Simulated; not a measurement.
Reaction (substitution at a C–N bond): `[SiH3]NC(Cl)=[Se]` + NH₃ → `NC(Cl)=[Se]` + `N[SiH3]`

Computed with an electronic-structure code on PBE0-D4/def2-TZVP structures; ΔE is electronic, products minus reactants. CBS: MP2 limit from def2 TZ/QZ plus the TZ coupled-cluster correction, frozen cores. This one scheme is used for every species. DFT in def2-TZVPP. B3LYP here is the variant with VWN-RPA as its local correlation; programs differ in this. For Se outer-core shells are correlated without core-valence functions, which leaves a few kJ/mol of doubt a bond. Scalar relativity is left out up to krypton. One conformer a species, not always the lowest.

```
  level  ΔE (kJ/mol)
PBE0-D4          3.4
  B3LYP         -4.1
```

(1) What does CCSD(T)/CBS give? (An estimate is asked.)

Largest T1 diagnostic among the species: 0.016.

Results:

(1) Computed: +8.2 kJ/mol. The listed levels differ from it by -4.8, -12.3 kJ/mol.

Leaving LDA and LC-ωPBE aside and taking each functional with its dispersion term where it has one, the values, not all of them listed here, spread over 8.0 kJ/mol, from CAM-B3LYP-D4 to revPBE-D4. The D4 term adds +8.7 kJ/mol with B3LYP and +4.9 kJ/mol with PBE0; it sums over pairs of atoms, weighted by their polarisabilities, and B3LYP, whose exchange is more repulsive, gets the larger term. In def2-TZVPP, CCSD(T) changes the Hartree–Fock value by +17.6 kJ/mol (the triples alone add +3.4 kJ/mol) and MP2 changes it by +19.9 kJ/mol.

CCSD(T)/CBS has its own doubt, a few kJ/mol and more with outer-core shells, so smaller differences from it don't rank the levels.

Wall-clock times of runs on species here (4 to 9 atoms): revPBE-D4/def2-TZVPP single point (4 runs), 0.55 to 2.3 s each; PBE0-D4/def2-TZVPP single point (4 runs), 0.46 to 5.5 s each; B3LYP-D4/def2-TZVPP single point (4 runs), 0.83 to 8 s each; PBE0-D4/def2-TZVP vibrational analysis (4 runs), 7.5 s to 2.8 min each. They ran on 2 to 4 threads of various AMD EPYC and Arm Neoverse processors (where recorded). Some hosts were shared, so the times are rough. The program was a development build.
